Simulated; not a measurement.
A structure relaxed at r2SCAN-D4/def2-SVP, charge 0, singlet:

```xyz
7

Si   -0.893   -0.730   -0.158
Si    2.312    2.577   -1.186
Si    0.630    2.156    0.550
Si   -2.386   -3.412    1.227
C     1.341    1.140   -0.919
C    -1.505   -2.073    0.687
C     0.502    0.340   -0.202
```

Give its formula.

the cluster Si₄C₃.

Summarise the bond lengths by kind (pairs closer than 1.2 times the sum of covalent radii, bridged metal pairs left out).

6 × C–Si 1.69 to 1.97 Å; 1 × Si–Si 2.45 Å; 1 × C–C 1.36 Å.

The restricted singlet is unstable towards broken spin symmetry in Hartree–Fock (as tested in another run); at r2SCAN-D4/def2-SVP this wasn't settled. Another isomer (singlet) lies 1.90 eV lower at PBE0-D4/def2-TZVP; other spin states weren't run for this one.

Run time: the r2SCAN-D4/def2-SVP relaxation behind this (7 atoms in its input) needed 70 s of wall time on 4 threads of Arm Neoverse V1. The host was shared, so the time is rough. The program was a development build.
